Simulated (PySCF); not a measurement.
OV (SMILES [O]=[V]), quartet, at a GFN2-xTB geometry (such geometries of metal compounds can be far from the true shape); CAMB3LYP/def2-SVP, TDA (PySCF).

Starting point, a job that works:

Input for PySCF:
```python
from pyscf import gto, scf, dft, tdscf

mol = gto.M(
    atom='''
V    -0.000000   -0.000000   -0.393109
O     0.000000    0.000000    1.130189
''',
    basis='def2-svp',
    charge=0,
    spin=3,
    verbose=4,
)

mf = dft.UKS(mol)
mf.xc = 'camb3lyp'
mf.kernel()
td = mf.TDA()
td.nstates = 5
td.kernel()
td.analyze()
```

It converges to -1019.01417 Eh.

Edit:
```diff
 td = mf.TDA()
-td.nstates = 5
+td.nstate = 5
 td.kernel()
```

Predict the outcome of the edited job.

td.nstate is no attribute, so the default of three states ran. The run ends without an error and gives excitation energies of 0.88, 0.88, 1.45 eV, where the correct input gives 0.88, 0.88, 1.45, 1.45, 1.71 eV.

Edit:
```diff
 td.nstates = 5
+td.max_cycle = 1
 td.kernel()
```

What does the program do after this edit?

td.max_cycle is too small. The run doesn't converge: `TD-SCF states [0, 1, 2, 3, 4] not converged.`.

Edit:
```diff
 mf.kernel()
-td = mf.TDA()
+td = mf.TDDFT_TDA()
 td.nstates = 5
```

What happens when this is run?

The class name is misspelt. The run stops with an error: `AttributeError: 'UKS' object has no attribute 'TDDFT_TDA'`.
